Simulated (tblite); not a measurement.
Species: C10H11N.
Z-matrix (Å and degrees, GFN2-xTB geometry), rows numbered from 1:
```
C 
C   1  1.3323
C   2  1.4367  1  123.77
C   3  1.3463  2  123.71  1  -179.30
C   4  1.4332  3  123.16  2  -177.20
C   5  1.3445  4  127.57  3  -173.87
N   6  1.3834  5  127.60  4     7.00
C   7  1.3683  6  128.19  5    31.26
C   8  1.3644  7  108.69  6   177.87
C   9  1.4136  8  107.23  7     0.19
C  10  1.3633  9  107.01  8    -0.84
H   1  1.0758  2  122.05  3  -179.82
H   1  1.0776  2  121.50  3     0.07
H   2  1.0829  1  119.94  3   179.89
H   3  1.0829  2  116.68  1     0.12
H   4  1.0816  3  119.07  2    -0.50
H   5  1.0822  4  115.72  3     8.85
H   6  1.0835  5  119.26  4  -172.41
H   8  1.0711  7  121.44  6     1.65
H   9  1.0723  8  126.33  7  -179.31
H  10  1.0719  9  126.54  8   179.62
H  11  1.0726  7  120.91  6     2.97
```

Computed values, GFN2-xTB/tblite, gas phase, harmonic and unscaled. This tight-binding method is rough: wavenumbers can miss measured ones by several per cent, in bad cases by 10 to 20. One conformer, not necessarily the lowest.

Harmonic wavenumbers (cm⁻¹): 42.8, 51.5, 115.7, 129.5, 157.1, 223.3, 235.8, 280.8, 393.2, 460.2, 485.3, 577.9, 579.3, 614.8, 636.3, 747.7, 763.8, 780.2, 796.9, 816.2, 824.2, 835.9, 840.8, 875.1, 894.2, 951.6, 965.5, 983.4, 1033.1, 1083.5, 1088.2, 1097.6, 1132.1, 1171.0, 1198.9, 1215.6, 1256.7, 1287.6, 1298.3, 1300.5, 1367.6, 1391.4, 1411.9, 1429.4, 1479.1, 1558.0, 1606.9, 1632.9, 1660.8, 3044.3, 3047.9, 3056.4, 3061.3, 3075.7, 3103.2, 3135.1, 3156.5, 3161.4, 3173.6, 3181.9.

A = 3121, B = 456.6, C = 407.1 MHz; mass 145.089 u (most abundant isotopes); point group C1, symmetry number 1.

**Question.** What is the zero-point energy?

**Answer.** Half the sum of the wavenumbers: 38979 cm⁻¹ = 466.29 kJ/mol.

**Question.** Entropy at 400 K, 1 bar (ideal gas, RRHO, classical rotation)?

**Answer.** Translation 177.04, rotation 132.09, vibration 179.82: S = 489.0 J/(mol K).

**Question.** And Cp and H(400 K) − H(0)?

**Answer.** Cp = 230.11 J/(mol K), of which vibrations give 196.85 (their classical limit is 60 R = 498.9); H(400 K) − H(0) = 51.05 kJ/mol without the zero-point energy, 37.75 from vibrations.

**Question.** Blend soft modes into free rotors: weight 1/[1 + (100 cm⁻¹/ν̃)⁴] for the oscillator and the rest for a rotor with moment μB/(μ + B), μ = h/(8π²ν), B = 10⁻⁴⁴ kg m². What vibrational entropy results?

**Answer.** 164.80 J/(mol K) in place of 179.82, which changes −T·S at 400 K by +6.01 kJ/mol.

**Question.** Which modes carry the vibrational entropy at 400 K?

**Answer.** 42.8 cm⁻¹: 23.88; 51.5 cm⁻¹: 22.35; 115.7 cm⁻¹: 15.66; 129.5 cm⁻¹: 14.74; 157.1 cm⁻¹: 13.17; 223.3 cm⁻¹: 10.36 J/(mol K); the other 54 give 79.66 together.

Hindered rotation and anharmonicity are outside this model. Other conformers, if any are populated, would add a mixing term that is left out. The structure is chiral; the term R ln 2 for an equal mix with its mirror image is left out.

Timing: the GFN2-xTB harmonic vibrations run behind this (22 atoms in its input) took 1 s on one thread of Arm Neoverse V1, with a peak memory of 0.18 GiB. The host was shared, so the time is rough.
